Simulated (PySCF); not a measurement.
Work out the structure from these simulated measurements.

Formula: C6H13N.

- 1H NMR: chemical shifts (computed TMS as zero) by class: 6.01 (1 H), 5.49 (1 H), 5.36 (1 H), 2.72 (2 H), 2.70 (2 H), 2.43 (2 H), 1.17 (3 H), 0.10 (1 H) ppm [GIAO PBE0/pcSseg-1]
- UV, strongest line: among the 8 lowest singlet transitions: S8 at 7.47 eV (166 nm, f = 0.186) [TDDFT PBE0/def2-SVPD]
- 13C NMR: chemical shifts (computed TMS as zero) by class: 147.4 (1 C), 124.2 (1 C), 53.0 (1 C), 49.4 (1 C), 40.6 (1 C), 17.9 (1 C) ppm [GIAO PBE0/pcSseg-1]
- Rotational structure: rotational constants A, B, C: 4.884, 1.223, 1.046 GHz [GFN2-xTB]
- Polarisability: 84.3 au [PBE0/def2-SVPD]
- UV, first state: lowest singlet excitation: 5.55 eV (223 nm, f = 0.012) [TDDFT PBE0/def2-SVPD]

The electronic properties come from PySCF, for the isolated species, density fitting. Levels stand in brackets. Geometry: GFN2-xTB, one conformer, isolated molecule. NMR values are class means; diastereotopic atoms form classes of their own.

**Question.** Give a SMILES that accounts for the data.

**Answer.** Numbering: `[CH2:1]=[CH:2][CH2:3][CH2:4][NH:5][CH2:6][CH3:7]`. Its formula, C6H13N, gives 1 degree of unsaturation: 0 rings and 1 π bond in the structure found. 6 carbons fall into 6 classes; from least to most shielded: alkene CH carbon [C2] (147.4 ppm), terminal =CH2 carbon [C1] (124.2 ppm), sp3 carbon bound to nitrogen [C4] (53.0 ppm), sp3 carbon bound to nitrogen [C6] (49.4 ppm), allylic carbon [C3] (40.6 ppm), methyl carbon [C7] (17.9 ppm). Hydrogen classes from least to most shielded: 1 H on an alkene CH carbon, C2 (6.01 ppm), 1 H on a terminal =CH2 carbon, C1 (5.49 ppm), 1 H on a terminal =CH2 carbon, C1 (5.36 ppm), 2 H on an sp3 carbon bound to nitrogen, C4 (2.72 ppm), 2 H on an sp3 carbon bound to nitrogen, C6 (2.70 ppm), 2 H on an allylic carbon, C3 (2.43 ppm), 3 H on a methyl carbon, C7 (1.17 ppm), 1 H on a secondary amine nitrogen, N5 (0.10 ppm). The optimised geometry has point group C1 and is an asymmetric top. Structure: `C=CCCNCC`. Computed isomers that give other values at the same levels: `CC[C@H](C)N1CC1` (13C chemical shifts (computed TMS as zero) by class: 70.4 (1 C), 33.9 (1 C), 26.7 (2 C), 21.4 (1 C), 13.1 (1 C) ppm); `CC[C@@H]1CC[C@@H]1N` (13C chemical shifts (computed TMS as zero) by class: 49.9 (1 C), 40.0 (1 C), 26.5 (1 C), 26.1 (1 C), 24.9 (1 C), 16.3 (1 C) ppm); `C=N[C@H](C)CCC` (13C chemical shifts (computed TMS as zero) by class: 153.4 (1 C), 73.6 (1 C), 44.0 (1 C), 27.2 (1 C), 25.3 (1 C), 16.6 (1 C) ppm). The assignments are read from this structure; whether some other isomer fits the data as well wasn't checked.

The values belong to the conformer `[CH2:1]=[CH:2][CH2:3][CH2:4][NH:5][CH2:6][CH3:7]`: C1–C2–C3–C4 116°, C2–C3–C4–N5 -69°, C3–C4–N5–C6 176°, C4–N5–C6–C7 -179°.

Wall time of the runs with 20 atoms in the input: PBE0/pcSseg-1 NMR shielding (4 runs), 25 to 51 s each; TDDFT PBE0/def2-SVPD, 81 s. They ran on one thread of Arm Neoverse N1 (where recorded). This isn't a like-for-like benchmark. Some hosts were shared with other jobs, which can slow a run.
